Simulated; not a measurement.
The uranium ion U4+, configuration [Rn] 5f2. All-electron calculation, scalar-relativistic Kohn-Sham, PBEsol, spin-polarised, spherical densities, point nucleus; open shells are filled with parallel spins first (spin-orbit coupling, left out, can overturn this in heavy ions). Program: a radial shooting solver on a logarithmic mesh with Libxc functionals.

X-ray form factor f0, the Fourier transform of the density (f0(0) = 88):

| sin(theta)/lambda (1/angstrom) | f0 (electrons) |
|---|---|
| 0.05 | 87.142 |
| 0.1 | 84.730 |
| 0.15 | 81.185 |
| 0.2 | 77.030 |
| 0.25 | 72.731 |
| 0.3 | 68.604 |
| 0.4 | 61.361 |
| 0.5 | 55.381 |
| 0.6 | 50.265 |
| 0.8 | 41.834 |
| 1 | 35.373 |
| 1.25 | 29.176 |
| 1.5 | 24.274 |
| 2 | 17.610 |

The calculation behind this took 0.38 s of wall time on one thread (processor not recorded).
